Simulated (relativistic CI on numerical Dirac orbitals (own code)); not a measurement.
## Energy levels of Rf I

These numbers are calculated, not measured: Dirac-Coulomb-Breit CI, orbitals from a KLI potential per configuration, a model potential for QED, valence Slater integrals scaled by 0.85, P86 correlation energy added to each configuration (own radial code, finite nucleus).

CI space (outside the closed core [Rn] 5f14): 6d²7s², 6d7s²7p, 6d²7s7p, 6d7s²8s, 6d⁴, 6d³7s, 6d²7s7d, 6d7s²9s, 6d7s²8p, 6d7s²7d, 6d7s²6f, 6d7s²9p, 6d7s²8d, 6d7s²10s, 6d7s²7f, 6d7s²10p, 6d7s²5g, 6d7s²9d, 6d7s²10d, 7s²7p7d, 6d³7p, 6d²7s8s, 7s²7p², 7s7p³, 7s7p²7d, 6d²7p², 6d7p³, 6d7p²8s, 6d7p²9s, 6d7s7p², 7s7p²8s, 6d7p²7d, 7s7p²9s, 7s²7d², 7s7p7d², 7s7d³. Double excitations out of closed p, d and f shells are left out; levels of such configurations are missing from the list, as are those of other unlisted configurations, and high levels can miss mixing partners. These lack a partner that the ground configuration has and come out too high: 6d7s²8p, 6d7s²6f, 6d7s²9p, 6d7s²8d, 6d7s²10s.

The lowest level is 6d²7s² ³F2, with 78 % of that term; Hund's rules for 6d²7s² give ³F with J = 2, in agreement.

| No. | Configuration | Term | J | E (eV) | % | Next component (%) | Lifetime (s) |
| --- | --- | --- | --- | --- | --- | --- | --- |
| 1 | 6d²7s² | ³F | 2 | 0.0000 | 78 | 11 ¹D |  |
| 2 | 6d7s²7p | ³F° | 2 | 0.0540 | 56 | 24 ¹D° |  |
| 3 | 6d²7s² | ³F | 3 | 0.4267 | 91 | 3 6d7s7p² ³F | 2.26e-01 |
| 4 | 6d²7s² | ³P | 0 | 0.4849 | 68 | 9 7s²7p² ³P | 4.31e+02 |
| 5 | 6d²7s² | ³P | 2 | 0.7202 | 39 | 35 ¹D |  |
| 6 | 6d²7s² | ³F | 4 | 0.7991 | 81 | 9 ¹G | 2.04e+00 |
| 7 | 6d²7s² | ³P | 1 | 0.7996 | 82 | 10 6d³7s ³P |  |
| 8 | 6d7s²7p | ³D° | 1 | 0.8556 | 65 | 10 ³P° |  |
| 9 | 6d7s²7p | ³P° | 2 | 0.9730 | 29 | 26 ¹D° |  |
| 10 | 6d7s²7p | ³F° | 3 | 1.0239 | 69 | 12 6d²7s7p ³F° |  |
| 11 | 6d²7s² | ³P | 2 | 1.3203 | 42 | 39 ¹D |  |
| 12 | 6d7s²7p | ³D° | 2 | 1.4640 | 55 | 13 ¹D° |  |
| 13 | 6d²7s² | ¹G | 4 | 1.4986 | 80 | 9 ³F | 1.03e-01 |
| 14 | 6d7s²7p | ³P° | 1 | 1.7396 | 66 | 13 ³D° |  |
| 15 | 6d7s²7p | ³P° | 0 | 1.7625 | 84 | 11 6d²7s7p ³P° | 4.86e-07 |
| 16 | 6d7s²7p | ³D° | 3 | 1.9260 | 57 | 15 ¹F° |  |
| 17 | 6d²7s² | ¹S | 0 | 2.0160 | 29 | 28 7s²7p² ³P | 2.39e-07 |
| 18 | 6d7s²7p | ³F° | 4 | 2.0490 | 78 | 15 6d²7s7p ³F° | 1.38e-06 |
| 19 | 6d7s²7p | ³P° | 2 | 2.1461 | 34 | 30 6d²7s7p ⁵G° | 4.54e-07 |
| 20 | 6d²(3F)7s<4F>7p | ⁵G° | 2 | 2.2047 | 54 | 15 6d7s²7p ³P° | 4.01e-07 |
| 21 | 6d³(4F)7s | ⁵F | 1 | 2.4531 | 75 | 13 6d7s7p² ⁵F |  |
| 22 | 6d²(3F)7s<4F>7p | ⁵G° | 3 | 2.4788 | 84 | 5 6d7s²7p ³F° | 4.03e-07 |
| 23 | 6d³(4F)7s | ⁵F | 2 | 2.5933 | 80 | 10 6d7s7p² ⁵F |  |
| 24 | 6d7s²7p | ¹F° | 3 | 2.7310 | 68 | 14 ³D° |  |
| 25 | 6d³(4F)7s | ⁵F | 3 | 2.7943 | 88 | 7 6d7s7p² ⁵F |  |
| 26 | 6d²(3F)7s<4F>7p | ⁵G° | 4 | 2.8760 | 83 | 10 ⁵F° | 6.29e-07 |
| 27 | 6d²7s² | ¹S | 0 | 2.8766 | 41 | 36 7s²7p² ³P | 5.60e-08 |
| 28 | 7s²7p² | ³P | 1 | 2.9953 | 56 | 16 6d7s7p² ³P | 5.79e-08 |
| 29 | 6d³(4F)7s | ⁵F | 4 | 3.0098 | 91 | 4 6d7s7p² ⁵F |  |
| 30 | 6d7s²7p | ¹P° | 1 | 3.0960 | 45 | 36 6d²7s7p ⁵F° | 3.77e-08 |
| 31 | 6d²(3F)7s<4F>7p | ⁵F° | 1 | 3.1222 | 50 | 30 6d7s²7p ¹P° | 7.17e-08 |
| 32 | 6d³(4P)7s | ⁵P | 2 | 3.1845 | 34 | 12 7s²7p² ³P | 1.73e-07 |
| 33 | 6d²(3F)7s<4F>7p | ⁵F° | 2 | 3.2067 | 71 | 11 ⁵D° | 7.11e-08 |
| 34 | 6d³(4F)7s | ⁵F | 5 | 3.2231 | 87 | 8 ³G |  |
| 35 | 6d²(3F)7s<4F>7p | ⁵F° | 3 | 3.3593 | 49 | 20 ⁵D° | 5.93e-08 |
| 36 | 6d²(3F)7s<4F>7p | ⁵G° | 5 | 3.3894 | 79 | 13 ⁵F° | 7.04e-07 |
| 37 | 6d²(3P)7s<4P>7p | ⁵D° | 0 | 3.3914 | 89 | 8 ³P° | 2.79e-07 |
| 38 | 6d³(4P)7s | ⁵P | 1 | 3.4197 | 75 | 15 7s²7p² ³P | 9.29e-08 |
| 39 | 6d²(3P)7s<4P>7p | ⁵D° | 1 | 3.4229 | 63 | 17 ⁵P° | 7.57e-08 |
| 40 | 6d²(3P)7s<4P>7p | ⁵D° | 2 | 3.4512 | 34 | 24 ³D° | 4.47e-08 |
| 41 | 6d³(4P)7s | ⁵P | 3 | 3.4817 | 72 | 14 6d7s7p² ⁵P |  |
| 42 | 6d7s²8s | ³D | 1 | 3.5180 | 79 | 7 6d³7s ³D | 8.01e-09 |
| 43 | 6d7s²8s | ³D | 2 | 3.5582 | 38 | 20 ¹D | 8.48e-09 |
| 44 | 6d³(4P)7s | ⁵P | 2 | 3.5909 | 20 | 20 6d7s²8s ³D | 1.73e-08 |
| 45 | 6d²(3F)7s<4F>7p | ⁵F° | 3 | 3.6143 | 32 | 21 ³D° | 3.99e-08 |
| 46 | 6d²(3P)7s<4P>7p | ⁵P° | 1 | 3.6581 | 36 | 31 ³S° | 2.49e-08 |
| 47 | 6d²(3F)7s<4F>7p | ⁵F° | 4 | 3.6762 | 61 | 18 ⁵D° | 3.82e-07 |
| 48 | 6d³(2D)7s | ³D | 1 | 3.7507 | 25 | 21 6d7s7p² ⁵F | 1.63e-08 |
| 49 | 6d²(3F)7s<4F>7p | ⁵D° | 1 | 3.7614 | 65 | 18 ³D° | 3.54e-08 |
| 50 | 6d²(3F)7s<4F>7p | ⁵D° | 0 | 3.7712 | 88 | 5 ³P° | 2.78e-07 |
| 51 | 6d²(3P)7s<4P>7p | ⁵D° | 2 | 3.8080 | 47 | 17 ³F° | 2.43e-08 |
| 52 | 6d³(2G)7s | ³G | 3 | 3.8806 | 82 | 6 6d7s7p² ³G | 1.58e-07 |
| 53 | 6d³(2D)7s | ³D | 2 | 3.8888 | 30 | 11 6d7s7p² ⁵F | 3.45e-08 |
| 54 | 6d²(3F)7s<4F>7p | ⁵D° | 2 | 3.9097 | 40 | 25 ³F° | 3.02e-08 |
| 55 | 6d³(2G)7s | ³G | 4 | 3.9637 | 68 | 17 ³H | 7.43e-07 |
| 56 | 6d²(3F)7s<4F>7p | ⁵F° | 5 | 4.0126 | 52 | 23 ³G° | 1.86e-07 |
| 57 | 6d²(3F)7s<4F>7p | ⁵D° | 4 | 4.0439 | 58 | 14 ³F° | 4.67e-08 |
| 58 | 6d²(3F)7s<4F>7p | ⁵D° | 3 | 4.0652 | 55 | 28 ³G° | 1.18e-07 |
| 59 | 6d²(3P)7s<2P>7p | ³D° | 1 | 4.0708 | 55 | 30 ⁵D° | 1.32e-08 |
| 60 | 6d²(3P)7s<2P>7p | ¹S° | 0 | 4.0767 | 50 | 19 ³P° | 5.48e-08 |
| 61 | 6d²(3F)7s<4F>7p | ⁵G° | 6 | 4.1155 | 97 | 3 ³H° |  |
| 62 | 6d7s²8s | ³D | 3 | 4.1372 | 49 | 26 6d³7s ³D | 1.38e-08 |
| 63 | 6d²(3F)7s<2F>7p | ³G° | 3 | 4.1425 | 40 | 36 ⁵D° | 1.18e-07 |
| 64 | 6d³(2G)7s | ³G | 5 | 4.1436 | 52 | 33 ³H |  |
| 65 | 6d²(3P)7s<4P>7p | ⁵S° | 2 | 4.1618 | 50 | 22 ⁵D° | 1.60e-07 |
| 66 | 6d³(2P)7s | ³P | 0 | 4.1857 | 71 | 5 6d7s7p² ³P | 2.78e-08 |
| 67 | 6d7s<3D>7p²(3P) | ⁵F | 1 | 4.2300 | 32 | 20 6d³7s ³P | 3.32e-08 |
| 68 | 6d²(1G)7s<2G>7p | ³G° | 4 | 4.2474 | 44 | 27 ³H° | 1.64e-07 |
| 69 | 6d7s²8s | ¹D | 2 | 4.2559 | 45 | 22 ³D | 8.01e-09 |
| 70 | 6d³(4F)7s | ³F | 2 | 4.3048 | 26 | 22 6d7s7p² ⁵F | 3.49e-08 |

Energies count from the lowest computed level; ° marks odd parity; lifetimes are radiative, by E1, M1, E2 decay to levels of this space only; some are left blank where a channel outside the calculation adds to the decay or the decay crosses a small, uncertain gap. Percentages are summed over parent terms; the parents shown are those of the largest component, closed shells are left out there, and <> holds an intermediate term.

The mean weight of the leading LS term, summed over parents, in these 70 levels is 59 %, and that of the leading jj configuration (from the same eigenvectors) 54 %.

Correlation outside the listed configurations is missing or only estimated: errors of thousands of cm⁻¹ between configurations and terms are usual at this charge. Rates and lifetimes follow the computed energies and can be off by large factors. The fine structure of a lone outer electron comes out too small, for d and f at times inverted, and misplaced configurations move strength between like terms.

LS names give the leading component of a level, which can be under half, so a name can repeat, a term be missing and a line seem to break the LS rules.

Cost: the run behind this took 12 s on one thread of Intel Xeon Platinum 8488C (Sapphire Rapids). The host was shared with other jobs, which can slow a run.
